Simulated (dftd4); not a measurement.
C₃H₃ (SMILES C#C[CH2-]), charge -1, singlet, at a GFN2-xTB geometry.

dftd4 was given this input:
```
$ dftd4 mol.xyz --func hf --charge -1 --json dftd4.json --noedisp --property

# file mol.xyz
6

C     -0.00058846    -0.06735310     0.13145175
C      0.01272709     0.42165409     1.28692893
C     -0.00916618    -0.23508926    -1.20054090
H      0.00817204    -0.08669387     2.25254432
H      0.90933867    -0.33006222    -1.78374476
H     -0.93534543    -0.29851433    -1.77583821
```

Question: What does this run give for the partial charges in atom order, dispersion energy?

Answer: 
* **partial charges in atom order**: C1 -0.25, C2 -0.41, C3 -0.36, H4 0.01, H5 0.00, H6 0.00
* **dispersion energy**: -8.97 kcal/mol
